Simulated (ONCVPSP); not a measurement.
PBE ONCV dataset for Am, fully relativistic all-electron reference.

```json
{"Element": "Am", "Generator": "ONCVPSP 4.0.1", "Type": "optimised norm-conserving Vanderbilt (ONCV)", "Functional": "PBE", "Relativity": "fully relativistic", "Frozen core": "[Xe] 4f14 5d10", "Valence charge": "17", "Reference configuration": "5f6 6s2 6p6 6d1 7s2", "Partial waves": "6s+7s: rc 2.65 bohr, ncon 4, nbas 8, qcut 3.9 1/bohr, 2 projectors; 6p: rc 2.65 bohr, ncon 5, nbas 8, qcut 5.1 1/bohr, 1 projector; 6d: rc 2.40 bohr, ncon 4, nbas 7, qcut 3.8 1/bohr, 2 projectors, debl 3.9 Ha; 5f: rc 1.45 bohr, ncon 3, nbas 7, qcut 14 1/bohr, 2 projectors, debl 1.8 Ha", "Local potential": "polynomial inside 1.35 bohr (lpopt 5, dvloc0 2 Ha)", "Core correction": "none"}
```

Open shells are filled in proportion to 2j + 1.

(1) Estimate the cutoffs (Ha) at which the residual kinetic energy of the hardest occupied pseudo-wave falls to 1 and 0.1 mHa per electron.

(2) Does the potential have ghost states?

(3) Which valence shell sets the plane-wave cutoff?

(4) Tests: 5f7 6s2 6p6 6d0 7s2; 5f7 6s2 6p6 6d0 7s1; 5f7 6s2 6p6 6d0 7s0; 5f8 6s2 6p6 6d0 7s0. Which has the largest error in its energy relative to the reference configuration, and how large is it?

Results:

(1) 60 Ha and 69 Ha.

(2) Ghosts flagged at negative energy: s at -21.3 eV, p3/2 at -1.59 eV; GHOST(+) flagged for d5/2 at 176.5 eV, d3/2 at 181.7 eV. A true bound ghost makes a file unfit for plane-wave use.

(3) 5f: 60 Ha for 1 mHa per electron, against 9 Ha for 6p.

(4) 5f8 6s2 6p6 6d0 7s0, with +260 meV (all-electron minus pseudo) on +5.72 eV.

Cost: the ONCVPSP run behind this took 7.5 s on one thread (processor not recorded).
